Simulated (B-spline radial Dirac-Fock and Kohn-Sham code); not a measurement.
# Es³⁺: non-radiative channels of the N1 vacancy

System: Es³⁺ in the configuration [Rn] 5f10.

These are calculated numbers from a radial finite-basis atomic code; the model is independent-particle radiative and Coulomb Auger rates from relativistic LDA hole-state orbitals, with Dirac-Fock energies. Kinetic energies are configuration averages from the vacuum level; the two-hole energies are estimated from single-hole states.

```
transition  kinetic energy (eV)  width (meV)  share (%)
   N1-N2O5                 1.84         2070       14.4
   N1-N3O1                45.46          785        5.5
   N1-N2P1                82.06          205        1.4
   N1-N2P2                110.1          172        1.2
   N1-N2P3                126.8          223        1.6
   N1-N3O2                127.3          982        6.9
   N1-N2O6                136.5          754        5.3
   N1-N2O7                138.5          826        5.8
   N1-N3O3                219.2          737        5.1
   N1-N3O4                341.5          613        4.3
   N1-N4O1                352.0          343        2.4
   N1-N3O5                355.6          759        5.3
   N1-N5O1                415.2          473        3.3
   N1-N4O2                434.5          127        0.9
   N1-N3P1                435.6          150        1.0
   N1-N3P2                463.4          158        1.1
   N1-N5O2                497.2          180        1.3
   N1-N6N6                681.1          180        1.3
   N1-N6N7                696.9          331        2.3
   N1-N7N7                715.0          295        2.1
   N1-N6O1                820.9          410        2.9
   N1-N7O1                837.7          528        3.7
   N1-N6O3                994.4          296        2.1
   N1-N7O3               1011.3          292        2.0
```

Coster-Kronig rates are the weakest part of this model and often come out 1.5 to 2.5 times too large. Channels within a few eV of threshold rest on estimated energies and may be closed in reality. The listed channels hold 83 % of the non-radiative rate. Summed by principal shells, of 14.3 eV in all: NNO 78.3 %, NNP 9.8 %, NNN 7.9 %, NOO 3.4 %, NOP 0.6 %.
